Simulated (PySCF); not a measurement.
Bonds: Os1-C2, Os1-C4, Os1-C5, Os1-C6, Os1-C7, Os1-C15, Os1-C17, Os1-Si19, C2-C3, C2-C4, C2-C7, C4-C5, C5-C6, C6-C7, C15-O16, C17-O18. C3 carries H8, H9, H10; C4 carries H11; C5 carries H12; C6 carries H13; C7 carries H14; Si19 carries H20, H21, H22.

Geometry: PBE0-D3(BJ)/def2-SVP; GIAO shifts from PySCF 2.14, gas phase, scalar relativity only through the core potential, averaged over equivalent atoms.

At wB97X-D/pcSseg-1 (def2-TZVP on Os) (284 basis functions):
```json
{"atoms": "C15/C17", "δ (ppm)": "221.0"}
{"atoms": "C2", "δ (ppm)": "110.1"}
{"atoms": "C5/C6", "δ (ppm)": "89.8"}
{"atoms": "C4/C7", "δ (ppm)": "86.5"}
{"atoms": "C3", "δ (ppm)": "16.2"}
{"atoms": "H11/H14", "δ (ppm)": "4.80"}
{"atoms": "H12/H13", "δ (ppm)": "4.68"}
{"atoms": "H20/H21/H22", "δ (ppm)": "3.79"}
{"atoms": "H8/H9/H10", "δ (ppm)": "2.04"}
{"atoms": "O16/O18", "δ (ppm)": "383.1"}
{"atoms": "Si19", "δ (ppm)": "-58.2"}
```

Chemical shifts δ = σref − σ; TMS for ¹³C (184.54 ppm), ¹H (31.38 ppm), ²⁹Si (352.93 ppm); H2O for ¹⁷O (333.19 ppm), all at this level.

Question: Predict the values at PBE0/pcSseg-1 (def2-TZVP on Os) on the same geometry.

Answer: 
```json
{"atoms": "C15/C17", "δ at PBE0/pcSseg-1 (def2-TZVP on Os)": "218.3", "change": "-2.7"}
{"atoms": "C2", "δ at PBE0/pcSseg-1 (def2-TZVP on Os)": "110.0", "change": "-0.1"}
{"atoms": "C5/C6", "δ at PBE0/pcSseg-1 (def2-TZVP on Os)": "89.5", "change": "-0.3"}
{"atoms": "C4/C7", "δ at PBE0/pcSseg-1 (def2-TZVP on Os)": "86.7", "change": "+0.2"}
{"atoms": "C3", "δ at PBE0/pcSseg-1 (def2-TZVP on Os)": "16.2", "change": "+0.0"}
{"atoms": "H11/H14", "δ at PBE0/pcSseg-1 (def2-TZVP on Os)": "4.82", "change": "+0.02"}
{"atoms": "H12/H13", "δ at PBE0/pcSseg-1 (def2-TZVP on Os)": "4.70", "change": "+0.02"}
{"atoms": "H20/H21/H22", "δ at PBE0/pcSseg-1 (def2-TZVP on Os)": "3.88", "change": "+0.09"}
{"atoms": "H8/H9/H10", "δ at PBE0/pcSseg-1 (def2-TZVP on Os)": "2.08", "change": "+0.04"}
{"atoms": "O16/O18", "δ at PBE0/pcSseg-1 (def2-TZVP on Os)": "381.7", "change": "-1.4"}
{"atoms": "Si19", "δ at PBE0/pcSseg-1 (def2-TZVP on Os)": "-57.8", "change": "+0.4"}
```

Chemical shifts δ = σref − σ; TMS for ¹³C (σref 184.41), ¹H (σref 31.27), ²⁹Si (σref 351.99); ¹⁷O (σref 334.56) vs H2O, all at this level.

The largest change is at C15/C17 (carbon bonded to O, Os). Cost: 284 basis functions. The order of the carbon signals is the same at both levels.

Os is described by an effective core potential, so it has no shielding of its own here; spin–orbit effects on the atoms bonded to it, which can be large, are absent, and the values of these neighbours are rough. The averaged C atoms aren't alike in the static structure (σ from 85 to 104 ppm); the average presumes fast exchange among these sites. Unscaled 17O shifts of doubly bonded oxygen tend to come out too high, by tens of ppm or more. Experimental scales use liquid or dissolved standards, which lie at an offset from isolated H2O (liquid H2O: subtract about 36 ppm).

Wall-clock times with 22 atoms in the input: PBE0/pcSseg-1 Os:def2-TZVP NMR shielding, 1.7 min; wB97X-D/pcSseg-1 Os:def2-TZVP NMR shielding, 1.9 min. They ran on 2 threads of AMD EPYC 7R43. This isn't a like-for-like benchmark. The hosts were shared with other jobs, which can slow a run.
